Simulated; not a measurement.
Program: an electronic-structure code.

Input:

```yaml
crystal:
  periodic: [false, false, false]
  atoms:
    - { symbol: "N", position_ang: [-0.242466, 1.415326, -0.612157] }
    - { symbol: C, position_ang: [0.061693, 0.115665, -0.710592] }
    - { symbol: Si, position_ang: [0.109689, -0.971181, 0.850725] }
    - { symbol: S, position_ang: [0.41637, -0.649494, -2.128273] }
    - { symbol: H, position_ang: [-0.259426, 1.984893, -1.453811] }
    - { symbol: H, position_ang: [-0.450826, 1.852426, 0.276644] }
    - { symbol: H, position_ang: [1.487841, -1.510069, 1.013166] }
    - { symbol: H, position_ang: [-0.878076, -2.073589, 0.69597] }
    - { symbol: H, position_ang: [-0.244808, -0.163987, 2.068338] }
basis:
  gaussian: { orbitals: def2-SVP }
hamiltonian:
  xc: pbe0
neb:
  order_check: false
  images: 7
  f_tol: 0.2
  max_iterations: 8
  final_atoms:
    - { symbol: "N", position_ang: [-0.24292553, 1.4151258, -0.61241398] }
    - { symbol: C, position_ang: [0.06526528, 0.11621484, -0.71043361] }
    - { symbol: Si, position_ang: [0.1103077, -0.97130089, 0.85080735] }
    - { symbol: S, position_ang: [0.42451257, -0.64689184, -2.12801258] }
    - { symbol: H, position_ang: [-0.45855247, 1.85081006, 0.27533492] }
    - { symbol: H, position_ang: [-0.26186735, 1.98459243, -1.45409892] }
    - { symbol: H, position_ang: [1.48574018, -1.5166814, 1.01209463] }
    - { symbol: H, position_ang: [-0.88340235, -2.06856587, 0.69751271] }
    - { symbol: H, position_ang: [-0.23908701, -0.16331314, 2.06921949] }
  initial_path:
    images:
      - { positions_ang: [[-0.242466, 1.415326, -0.612157], [0.061693, 0.115665, -0.710592], [0.109689, -0.971181, 0.850725], [0.41637, -0.649494, -2.128273], [-0.259426, 1.984893, -1.453811], [-0.450826, 1.852426, 0.276644], [1.487841, -1.510069, 1.013166], [-0.878076, -2.073589, 0.69597], [-0.244808, -0.163987, 2.068338]] }
      - { positions_ang: [[-0.20023264, 1.41322254, -0.60809733], [0.05287435, 0.10574505, -0.70829975], [0.08716732, -0.97935196, 0.85482541], [0.36319274, -0.6431941, -2.14089082], [-0.44082991, 1.94887205, -1.247014], [-0.15384021, 1.88700438, 0.08824588], [1.46798415, -1.41187746, 1.08706684], [-0.80069453, -2.12801325, 0.65521347], [-0.37563029, -0.19241725, 2.01896029]] }
      - { positions_ang: [[-0.15799927, 1.41111909, -0.60403765], [0.0440557, 0.0958251, -0.70600749], [0.06464565, -0.98752292, 0.85892582], [0.31001548, -0.6368942, -2.15350863], [-0.62223382, 1.91285109, -1.040217], [0.14314559, 1.92158276, -0.10015224], [1.44812731, -1.31368592, 1.16096768], [-0.72331306, -2.1824375, 0.61445695], [-0.50645257, -0.2208475, 1.96958257]] }
      - { positions_ang: [[-0.11576591, 1.40901563, -0.59997798], [0.03523706, 0.08590514, -0.70371524], [0.04212397, -0.99569388, 0.86302623], [0.25683822, -0.6305943, -2.16612645], [-0.80363772, 1.87683014, -0.83342], [0.44013138, 1.95616115, -0.28855036], [1.42827046, -1.21549438, 1.23486852], [-0.6459316, -2.23686176, 0.57370042], [-0.63727486, -0.24927775, 1.92020486]] }
      - { positions_ang: [[-0.07353254, 1.40691218, -0.5959183], [0.02641841, 0.07598519, -0.70142299], [0.01960229, -1.00386483, 0.86712664], [0.20366096, -0.6242944, -2.17874426], [-0.98504163, 1.84080919, -0.626623], [0.73711718, 1.99073953, -0.47694848], [1.40841362, -1.11730285, 1.30876936], [-0.56855013, -2.29128601, 0.53294389], [-0.76809715, -0.277708, 1.87082715]] }
      - { positions_ang: [[-0.11588079, 1.40896559, -0.60004222], [0.03613012, 0.08604261, -0.70367564], [0.04227864, -0.99572385, 0.86304681], [0.25887386, -0.62994376, -2.16606134], [-0.85341934, 1.8433094, -0.40113352], [0.48737104, 1.98920275, -0.72123609], [1.42774526, -1.21714749, 1.23460068], [-0.64726318, -2.23560597, 0.5740861], [-0.63584461, -0.24910928, 1.92042524]] }
      - { positions_ang: [[-0.15822904, 1.41101899, -0.60416614], [0.04584184, 0.09610002, -0.7059283], [0.06495499, -0.98758286, 0.85896699], [0.31408676, -0.63559312, -2.15337842], [-0.72179705, 1.84580962, -0.17564404], [0.23762491, 1.98766598, -0.9655237], [1.4470769, -1.31699212, 1.16043199], [-0.72597624, -2.17992594, 0.6152283], [-0.50359208, -0.22051057, 1.97002332]] }
      - { positions_ang: [[-0.20057728, 1.4130724, -0.60829006], [0.05555356, 0.10615743, -0.70818096], [0.08763134, -0.97944188, 0.85488717], [0.36929967, -0.64124248, -2.1406955], [-0.59017476, 1.84830984, 0.04984544], [-0.01212122, 1.9861292, -1.20981131], [1.46640854, -1.41683676, 1.08626331], [-0.8046893, -2.1242459, 0.6563705], [-0.37133955, -0.19191185, 2.01962141]] }
      - { positions_ang: [[-0.24292553, 1.4151258, -0.61241398], [0.06526528, 0.11621484, -0.71043361], [0.1103077, -0.97130089, 0.85080735], [0.42451257, -0.64689184, -2.12801258], [-0.45855247, 1.85081006, 0.27533492], [-0.26186735, 1.98459243, -1.45409892], [1.48574018, -1.5166814, 1.01209463], [-0.88340235, -2.06856587, 0.69751271], [-0.23908701, -0.16331314, 2.06921949]] }
  n_images: 5
```

Run as:

```bash
$ dft run input.yaml --threads 1 --pin off --max-ram 2048MiB --backend cpu --events-out ev --progress --plain --runs-dir out
```

Problem. What does the program answer?

Solution. The program refused the input.

```
Error: YAML parse error: error: line 43 column 3: unknown field `n_images`, expected one of images, spring, climbing, order_check, relax_end_points, f_tol, exx_force_gate, max_iterations, max_displacement, density_extrapolation, optimiser, initial_path, freeze_fraction, magnetization_jump, magnetization_bend, levels_near_fermi, parallel_images, constraints, final_atoms
  --> <input>:43:3
   |
41 |       - { positions_ang: [[-0.20057728, 1.4130724, -0.60829006], [0…
42 |       - { positions_ang: [[-0.24292553, 1.4151258, -0.61241398], [0…
43 |   n_images: 5
   |   ^ unknown field `n_images`, expected one of images, spring, climbing, order_check, relax_end_points, f_tol, exx_force_gate, max_iterations, max_displacement, density_extrapolation, optimiser, initial_path, freeze_fraction, magnetization_jump, magnetization_bend, levels_near_fermi, parallel_images, constraints, final_atoms
```

Run time: the PBE0/def2-SVP path search behind this (9 atoms in its input) lasted 0.02 s of wall time on one thread of Arm Neoverse V2. The host was shared, and the program was a development build.
